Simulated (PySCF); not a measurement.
Cl$_{4}$F$_{2}$Ga$_{2}$, singlet, at a GFN2-xTB geometry (such geometries of metal compounds can be far from the true shape); PySCF with PBE/STO-3G.

Input for PySCF:
```python
from pyscf import gto, scf, dft

mol = gto.M(
    atom='''
Ga    1.613427    0.001434    0.000811
Ga   -1.613427   -0.001434   -0.000811
F    -0.001106    1.246955   -0.004118
Cl    2.339497    0.008458    1.932763
Cl    2.341451   -0.004297   -1.930409
F     0.001106   -1.246955    0.004118
Cl   -2.341451    0.004297    1.930409
Cl   -2.339497   -0.008458   -1.932763
''',
    basis='sto-3g',
    charge=0,
    spin=0,
    verbose=4,
)

mf = dft.RKS(mol)
mf.xc = 'pbe'
mf.grids.radi_method = dft.radi.mura_knowles
mf.kernel()
```

The log (banner, timings and long lists left out):

```
PySCF version 2.14.0

[INPUT] verbose = 4
[INPUT] num. atoms = 8
[INPUT] num. electrons = 148
[INPUT] charge = 0
[INPUT] spin (= nelec alpha-beta = 2S) = 0
[INPUT] symmetry False subgroup None
[INPUT] Mole.unit = angstrom
[INPUT] Symbol           X                Y                Z      unit          X                Y                Z       unit  Magmom
[INPUT]  1 Ga     1.613427000000   0.001434000000   0.000811000000 AA    3.048935151979   0.002709867263   0.001532567887 Bohr   0.0
[INPUT]  2 Ga    -1.613427000000  -0.001434000000  -0.000811000000 AA   -3.048935151979  -0.002709867263  -0.001532567887 Bohr   0.0
[INPUT]  3 F     -0.001106000000   1.246955000000  -0.004118000000 AA   -0.002090037094   2.356403439657  -0.007781892181 Bohr   0.0
[INPUT]  4 Cl     2.339497000000   0.008458000000   1.932763000000 AA    4.421008599242   0.015983303562   3.652392733693 Bohr   0.0
[INPUT]  5 Cl     2.341451000000  -0.004297000000  -1.930409000000 AA    4.424701124089  -0.008120153157  -3.647944318396 Bohr   0.0
[INPUT]  6 F      0.001106000000  -1.246955000000   0.004118000000 AA    0.002090037094  -2.356403439657   0.007781892181 Bohr   0.0
[INPUT]  7 Cl    -2.341451000000   0.004297000000   1.930409000000 AA   -4.424701124089   0.008120153157   3.647944318396 Bohr   0.0
[INPUT]  8 Cl    -2.339497000000  -0.008458000000  -1.932763000000 AA   -4.421008599242  -0.015983303562  -3.652392733693 Bohr   0.0

nuclear repulsion = 1650.71389110149
number of shells = 42
number of NR pGTOs = 246
number of NR cGTOs = 82
basis = sto-3g
ecp = {}

******** <class 'pyscf.dft.rks.RKS'> ********
method = RKS
initial guess = minao
damping factor = 0
level_shift factor = 0
DIIS = <class 'pyscf.scf.diis.CDIIS'>
diis_start_cycle = 1
diis_space = 8
diis_damp = 0
SCF conv_tol = 1e-09
SCF conv_tol_grad = None
SCF max_cycles = 50
direct_scf = True
direct_scf_tol = 1e-13
XC library pyscf.dft.libxc version 7.1.2
    S. Lehtola, C. Steigemann, M. J. T. Oliveira, and M. A. L. Marques,  SoftwareX 7, 1–5 (2018)
XC functionals = pbe
    J. P. Perdew, K. Burke, and M. Ernzerhof,  Phys. Rev. Lett. 77, 3865 (1996)
    J. P. Perdew, K. Burke, and M. Ernzerhof,  Phys. Rev. Lett. 78, 1396 (1997)
    J. P. Perdew, K. Burke, and M. Ernzerhof,  Phys. Rev. Lett. 77, 3865 (1996)
    J. P. Perdew, K. Burke, and M. Ernzerhof,  Phys. Rev. Lett. 78, 1396 (1997)
radial grids: Mura-Knowles [JCP 104, 9848 (1996); DOI:10.1063/1.471749] log3 quadrature radial grids
becke partition: Becke, JCP 88, 2547 (1988); DOI:10.1063/1.454033
pruning grids: <function nwchem_prune>
grids dens level: 3
symmetrized grids: False
atomic radii adjust function: <function treutler_atomic_radii_adjust>
small_rho_cutoff = 0
Set gradient conv threshold to 3.16228e-05
Initial guess from minao.
tot grids = 135488
init E= -5815.76241627077
  HOMO = -0.675187335473584  LUMO = -0.542457411312408  gap/eV = 3.61177
cycle= 1 E= -5820.47033937615  delta_E= -4.71  |g|= 0.642  |ddm|= 3.87
  HOMO = 0.216293838008156  LUMO = 0.219484745553284  gap/eV = 0.08683
cycle= 2 E= -5803.82162531877  delta_E= 16.6  |g|= 7.46  |ddm|= 9.65
  HOMO = 0.0560723413601789  LUMO = 0.0622172745588548  gap/eV = 0.16721
cycle= 3 E= -5817.15303019924  delta_E= -13.3  |g|=    3  |ddm|= 5.84
  HOMO = -0.0617763195282192  LUMO = -0.00718256437065093  gap/eV = 1.48557
cycle= 4 E= -5820.60765917857  delta_E= -3.45  |g|= 0.47  |ddm|= 4.96
  HOMO = -0.036821101248704  LUMO = -0.0148932728725504  gap/eV = 0.59669
cycle= 5 E= -5820.61632924042  delta_E= -0.00867  |g|= 0.471  |ddm|= 1.14
  HOMO = -0.0507373645928618  LUMO = -0.0171807519527566  gap/eV = 0.91312
cycle= 6 E= -5820.68262251773  delta_E= -0.0663  |g|= 0.162  |ddm|= 0.624
  HOMO = -0.0656352644781551  LUMO = -0.0183852131268135  gap/eV = 1.28574
cycle= 7 E= -5820.69244410122  delta_E= -0.00982  |g|= 0.0232  |ddm|= 0.321
  HOMO = -0.06894755917209  LUMO = -0.0192813580058474  gap/eV = 1.35149
cycle= 8 E= -5820.69264367229  delta_E= -0.0002  |g|= 0.00448  |ddm|= 0.0626
  HOMO = -0.0684897730415903  LUMO = -0.0190249764264052  gap/eV = 1.34601
cycle= 9 E= -5820.69265351567  delta_E= -9.84e-06  |g|= 0.00105  |ddm|= 0.0149
  HOMO = -0.0684156646806483  LUMO = -0.0190294411047119  gap/eV = 1.34387
cycle= 10 E= -5820.69265396828  delta_E= -4.53e-07  |g|= 9.28e-05  |ddm|= 0.00271
  HOMO = -0.0684058793367544  LUMO = -0.019030060474178  gap/eV = 1.34358
cycle= 11 E= -5820.69265397438  delta_E= -6.1e-09  |g|= 2.97e-05  |ddm|= 0.000623
  HOMO = -0.0684042055459112  LUMO = -0.0190295275899876  gap/eV = 1.34355
cycle= 12 E= -5820.69265397442  delta_E= -3.64e-11  |g|= 3.32e-05  |ddm|= 0.000134
  HOMO = -0.0684041732677293  LUMO = -0.0190290457872082  gap/eV = 1.34357
cycle= 13 E= -5820.69265397489  delta_E= -4.69e-10  |g|= 3.77e-06  |ddm|= 9.7e-05
  HOMO = -0.0684067119650223  LUMO = -0.0190294497178435  gap/eV = 1.34362
Extra cycle  E= -5820.69265397473  delta_E= 1.6e-10  |g|= 2.18e-05  |ddm|= 5.66e-05
converged SCF energy = -5820.69265397473
```
